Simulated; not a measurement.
`[BH]1C=[CH][AlH]1`, 8 atoms. Charge 0, multiplicity 1. All runs use 2 threads of an INTEL XEON PLATINUM 8581C on a shared host. Correlated methods freeze the cores. Open-shell runs search over several starts.

Give the basis size and wall time and peak host memory of each of these runs. RKS ωB97M-V/def2-TZVPP energy and forces; RHF-CCSD(T)/def2-TZVPP energy; RHF-CCSD(T)/def2-SVP energy; UKS ωB97M-V/def2-TZVPP energy of the cation; UHF-MP2/def2-QZVPP energy of the cation; UKS PBE0-D4/def2-TZVPP energy of the cation; RKS LC-ωPBE/def2-TZVPP energy; UKS B3LYP-D4/def2-TZVPP energy of the cation; RKS PBE0-D4/def2-SVP energy; RKS PBE0-D4/def2-TZVP frequencies; RKS PBE-D4/def2-TZVPP energy and forces; RKS ωB97M-V/def2-QZVPP energy. (Estimate.)

Computed: Other jobs shared the machine, so times are rough.

| level | job | functions | wall time | peak host memory (GiB) |
| --- | --- | --- | --- | --- |
| RKS PBE0-D4/def2-SVP | energy | 80 | 0.55 s | 0.16 |
| RHF-CCSD(T)/def2-SVP | energy | 80 | 1.2 s | 0.25 |
| RKS PBE-D4/def2-TZVPP | energy and forces | 191 | 1.5 s | 0.22 |
| RKS LC-ωPBE/def2-TZVPP | energy | 191 | 1.6 s | 0.29 |
| UKS PBE0-D4/def2-TZVPP | energy of the cation | 191 | 4.1 s | 0.48 |
| UKS B3LYP-D4/def2-TZVPP | energy of the cation | 191 | 4.2 s | 0.47 |
| RKS ωB97M-V/def2-TZVPP | energy and forces | 191 | 5.5 s | 0.54 |
| RKS ωB97M-V/def2-QZVPP | energy | 361 | 9 s | 1.1 |
| UKS ωB97M-V/def2-TZVPP | energy of the cation | 191 | 11 s | 0.67 |
| RHF-CCSD(T)/def2-TZVPP | energy | 191 | 19 s | 2 |
| UHF-MP2/def2-QZVPP | energy of the cation | 361 | 35 s | 1.6 |
| RKS PBE0-D4/def2-TZVP | frequencies | 154 | 57 s | 0.32 |

B3LYP here is the variant with VWN-RPA as its local correlation; programs differ in this. LC-ωPBE has ω = 0.4 bohr⁻¹.

Hardware used for the timed runs behind this: 2 threads of Intel Xeon Platinum 8581C. The machines were shared with other jobs. The program was a development build.
